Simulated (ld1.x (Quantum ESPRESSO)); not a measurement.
**Building the ultrasoft potential for Am (Z = 95) (LDA (PZ), fully relativistic).**

```json
{"Element": "Am (Z = 95)", "Generator": "ld1.x (Quantum ESPRESSO) 7.5", "Type": "ultrasoft", "Functional": "LDA (PZ)", "Relativity": "fully relativistic", "Frozen core": "[Xe] 4f14 5d10", "Valence charge": "17", "Reference configuration": "5f7 6s2 6p6 6d0 7s2 7p0", "Partial waves": "6s (bound): rcut 1.75, rcutus 2.15 bohr; 7s (bound): rcut 1.75, rcutus 2.15 bohr; 6p (bound): rcut 3.20, rcutus 3.55 bohr; 7p (bound, empty): rcut 3.20, rcutus 3.55 bohr; 6d (bound, empty): rcut 2.60, rcutus 3.10 bohr; 6d channel at 1.7 Ry: rcut 2.60, rcutus 3.10 bohr; 5f (bound): rcut 1.40, rcutus 1.75 bohr; 5f channel at 0.4 Ry: rcut 1.40, rcutus 1.75 bohr", "Local potential": "all-electron potential smoothed inside 2.30 bohr (lloc = -2)", "Core correction": "a·sin(br)/r model core inside 1.00 bohr", "Augmentation charge": "built from norm-conserving waves at rcut, not smoothed further"}
```

Open shells are filled in proportion to 2j + 1 (rel_dist='average').

(1) Does the generator finish with these settings?

Results:

(1) No. ld1.x (Quantum ESPRESSO) 7.5 stopped with "chargeps: negative rho": the pseudo-density turned negative during the self-consistent test, most likely because a state had been found with a wrong node count and its wave set to zero before. Before that it printed "Warning: n=1, l=0 expected 0 nodes, found 1".

The run behind this lasted 2.1 s of wall time on one thread (processor not recorded).
